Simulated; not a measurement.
The numbers below are computed, except where a source is named.
All-electron atom: Np III in [Rn] 5f4.5 7s0.5 (fractional occupations, a model configuration). Code: a radial shooting solver on a logarithmic mesh with Libxc functionals. Model: scalar-relativistic Kohn-Sham, PBE, spin-polarised, spherical densities, finite nucleus; open shells are filled with parallel spins first (spin-orbit coupling, left out, can overturn this in heavy ions); Fermi nuclear charge, rms radius 5.7436 fm.

Radial electron density D(r) = 4 pi r^2 rho(r):

```
   r/bohr * D(r) (the largest magnitude, 182, reaches the edge; | marks zero)
 0.002221 |                 *
 0.002606 |                    *
 0.003034 |                        *
 0.003561 |                           *
 0.004179 |                               *
 0.004865 |                                  *
 0.005709 |                                    *
 0.006699 |                                       *
 0.007799 |                                        *
 0.009152 |                                       *
  0.01074 |                                      *
   0.0125 |                                     *
  0.01467 |                                   *
  0.01722 |                                   *
  0.02004 |                                    *
  0.02352 |                                       *
   0.0276 |                                            *
  0.03214 |                                                  *
  0.03771 |                                                      *
  0.04426 |                                                      *
  0.05152 |                                                   *
  0.06046 |                                              *
  0.07095 |                                           *
   0.0826 |                                            *
  0.09693 |                                                 *
   0.1137 |                                                    *
   0.1324 |                                                  *
   0.1554 |                                          *
   0.1824 |                                  *
   0.2123 |                                *
   0.2491 |                                   *
   0.2924 |                                      *
   0.3403 |                                 *
   0.3994 |                        *
   0.4687 |                *
   0.5456 |            *
   0.6403 |           *
   0.7514 |          *
   0.8748 |        *
    1.027 |     *
    1.205 |    *
    1.402 |   *
    1.646 |  *
    1.931 | *
    2.248 |*
    2.639 |*
    3.096 *
    3.605 *
     4.23 *
    4.964 *
    5.779 *
    6.782 *
    7.958 *
    9.265 *
```

D(r) has 4 maxima, at r = 0.00838, 0.0415, 0.117, 0.288 bohr, and minima at 0.0169, 0.0738, 0.206 bohr, inside which lie 1.83, 10.86, 30.15 electrons.

Run time: the calculation behind this took 0.36 s on one thread (processor not recorded).
